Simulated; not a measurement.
`C[O][Mo](=[S])(=[S])[Cl]` + `[Cl][In]([Cl])[Br]` → `[S]=[Mo](=[S])([Cl])[Cl]` + `C[O][In]([Cl])[Br]` at 700 K and 1 bar (redistribution).

Program: an electronic-structure code. Geometries: PBE0-D4/def2-TZVP. ΔE: electronic, gas phase. CCSD(T)/CBS is the MP2 limit (def2-TZVPP, def2-QZVPP) plus CCSD(T) − MP2 in def2-TZVPP, frozen cores. def2 core potentials past Kr. For Br, In, Mo outer-core shells are correlated without core-valence functions, which leaves a few kJ/mol of doubt a bond. Scalar relativity is left out up to krypton. Each species was taken in one conformer, which may not be the lowest.

| species | CCSD(T)/CBS energy (Eh) | H − E (kJ/mol) | S (J/(mol·K)) |
| --- | --- | --- | --- |
| `C[O][Mo](=[S])(=[S])[Cl]` | -1438.65277 | 206.0 | 528.7 |
| `[Cl][In]([Cl])[Br]` | -3682.84497 | 59.0 | 430.1 |
| `[S]=[Mo](=[S])([Cl])[Cl]` | -1783.42327 | 78.1 | 446.1 |
| `C[O][In]([Cl])[Br]` | -3338.04885 | 186.2 | 517.2 |

H − E and S are ideal-gas, rigid-rotor, harmonic terms from PBE0-D4/def2-TZVP, for one conformer and one mirror image of each species. 1 Eh = 2625.50 kJ/mol, R = 8.31446 J/(mol·K).

Question: By hand: ΔE, ΔH, ΔS and ΔG.

Answer: ΔE = (-1783.42327) + (-3338.04885) − (-1438.65277) − (-3682.84497) = 0.02562 Eh = 67.3 kJ/mol. Δ(H − E) = 78.1 + 186.2 − 206.0 − 59.0 = -0.7, so ΔH = 66.6 kJ/mol. ΔS = 446.1 + 517.2 − 528.7 − 430.1 = 4.5 J/(mol·K). ΔG = 66.6 − 700 × (4.5)/1000 = 63.4 kJ/mol.

Question: By hand: the equilibrium constant, and the temperature at which ΔG would vanish if ΔH and ΔS stayed fixed.

Answer: log₁₀ K = −ΔG/(RT ln 10) = -4.7. ΔG = 0 at ΔH/ΔS = 14800 K, far beyond where these terms or the molecules hold.

The number of gas molecules stays the same, so ΔS is small and ΔH decides. A doubt of 5 kJ/mol in ΔE shifts log₁₀ K by 0.4 here. Other conformers and mirror images would add mixing entropy, several J/(mol·K) or more a flexible species. Modes under 60 cm⁻¹, often nearly free rotors, make the harmonic entropy too high. These are equilibria of isolated gas molecules and say nothing of rates. Largest T1 diagnostic: 0.024 (customary marks: 0.02 for closed shells, 0.045 for open ones).

Wall times of runs on species here (4 to 9 atoms): PBE0-D4/def2-TZVPP single point (4 runs), 2.5 to 8 s each on 2 to 4 threads; MP2/def2-QZVPP single point (4 runs), 7 to 50 s each on 2 to 4 threads, plus one NVIDIA H100 GPU for one of the runs; CCSD(T)/def2-TZVPP single point (4 runs), 9.5 s to 3.4 min each on 2 to 4 threads, plus one NVIDIA H100 GPU for one of the runs; PBE0-D4/def2-TZVP vibrational analysis (4 runs), 50 s to 2.2 min each on 2 to 4 threads, plus one NVIDIA H100 GPU for one of the runs. They ran on various AMD EPYC processors (where recorded). Some hosts and some GPUs were shared, and the program was a development build.
